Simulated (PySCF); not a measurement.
Choosing a molecule for a target property.

Species are written as SMILES; each is one conformer at its optimised geometry, gas phase, non-relativistic unless stated; the electronic structure was computed with PySCF and density fitting.

The conformers computed, where there is a choice (atom-mapped SMILES and torsion angles):
- `[H]/[N:4]=[CH:3]/[C@@H:2]([CH3:1])[C:5](=[O:6])[CH2:7][SiH3:8]`: C1–C2–C3–N4 142°, C1–C2–C5–O6 2°, C2–C5–C7–Si8 -110°
- `[CH3:1][O:2][CH2:3][P@H+:4]([CH3:5])[n:6]1[cH:7][cH:8][cH:9][cH:10]1`: C1–O2–C3–P4 173°, O2–C3–P4–C5 58°, C3–P4–N6–C7 88°

(1) Wanted: HOMO energy below -9 eV (PBE0/pcSseg-1) and smallest rotational constant below 3 GHz (GFN2-xTB), at GFN2-xTB geometries. Which candidate meets both?
A. `COC[P@H+](C)n1cccc1`
B. `CC#CC1=CC=CC(C)=C1F`
C. `C#CC[NH3+]`
D. `[C@@H](/C=N/[H])(C(C[SiH3])=O)C`

Results:

(1) A. Computed values:
```csv
species,HOMO energy,smallest rotational constant
C#CC[NH3+],-12.82 eV,4.083 GHz
COC[P@H+](C)n1cccc1,-10.40 eV,0.722 GHz
[C@@H](/C=N/[H])(C(C[SiH3])=O)C,-7.23 eV,0.935 GHz
CC#CC1=CC=CC(C)=C1F,-6.59 eV,0.529 GHz
```

Cost: 4 timed runs behind this (PBE0/pcSseg-1 NMR shielding; inputs of 10 to 23 atoms) took 16 to 69 s of wall time each, on one thread of various Arm Neoverse and Intel Xeon processors (where recorded). Some hosts were shared with other jobs, which can slow a run.
